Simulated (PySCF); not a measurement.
## A survey of ²⁹Si NMR shifts

Calculated, not measured (PySCF): GFN2-xTB structure, NMR shieldings at PBE0/pcSseg-1/GIAO. Non-relativistic Hamiltonian, one computed conformer, rapidly exchanging positions averaged, isolated molecule.

Shieldings were converted by a linear fit to measured shifts: ²⁹Si: δ = 279.94 − 0.822σ (rms 8.9 ppm, 72 shifts, 25.8 ppm with the 6 outliers that the fit left out vs TMS, solution or neat liquid). A few per cent of atoms miss by over 2 rms, more outside the fitted compound classes.

Task: Give the ²⁹Si shifts of `[SiH3]OCC([SiH3])[SiH3]`, `CO[SiH2]/N=C(/C)C=O`, `C=CC[C@H](C)[SiH2]N=C`, `O=CN1CCC[Si@@H]1O`, `[SiH3][SiH2]/C(Cl)=C\CCCl`, `CCO[SiH]([SiH3])[SiH3]`.

Result: 
```tsv
compound	environment	δ (ppm)
[SiH3:1][O:2][CH2:3][CH:4]([SiH3:5])[SiH3:6]	Si1: silicon bonded to O, 3 H	-38.6
[SiH3:1][O:2][CH2:3][CH:4]([SiH3:5])[SiH3:6]	Si5/6: silicon bonded to C, 3 H (×2)	-67.6
CO[SiH2]/N=C(/C)C=O	silicon bonded to N, O, 2 H	-39.5
C=CC[C@H](C)[SiH2]N=C	silicon bonded to C, N, 2 H	-27.5
O=CN1CCC[Si@@H]1O	silicon bonded to C, N, O, H, in a 5-membered ring	-16.6
[SiH3:1][SiH2:2]/[C:3]([Cl:4])=[CH:5]\[CH2:6][CH2:7][Cl:8]	Si2: silicon bonded to C, Si, 2 H	-73.7
[SiH3:1][SiH2:2]/[C:3]([Cl:4])=[CH:5]\[CH2:6][CH2:7][Cl:8]	Si1: silicon bonded to Si, 3 H	-102.6
[CH3:1][CH2:2][O:3][SiH:4]([SiH3:5])[SiH3:6]	Si4: silicon bonded to O, 2 Si, H	-17.7
[CH3:1][CH2:2][O:3][SiH:4]([SiH3:5])[SiH3:6]	Si5/6: silicon bonded to Si, 3 H (×2)	-106.9
```

Task: Order these by ²⁹Si shift, lowest first.
A. CN[SiH2]N
B. C=C(O[SiH3])C(=O)NC
C. CC1=C[SiH2][C@@H](C)NC1
D. O=CN1CCC[Si@@H]1O
E. CC#C[C@@H]1C[Si@@H](F)CC1=S

Result: C (-60.3 ppm, silicon bonded to 2 C, 2 H, in a 6-membered ring), B (-41.1 ppm, silicon bonded to O, 3 H), A (-32.7 ppm, silicon bonded to 2 N, 2 H), D (-16.6 ppm, silicon bonded to C, N, O, H, in a 5-membered ring), E (18.9 ppm, silicon bonded to 2 C, F, H, in a 5-membered ring).

Run times: 11 timed runs behind this (PBE0/pcSseg-1 NMR shielding; inputs of 12 to 21 atoms) took 16 s to 2.2 min of wall time each (median 52 s), on one thread of various Arm Neoverse and Intel Xeon processors. The hosts were shared with other jobs.
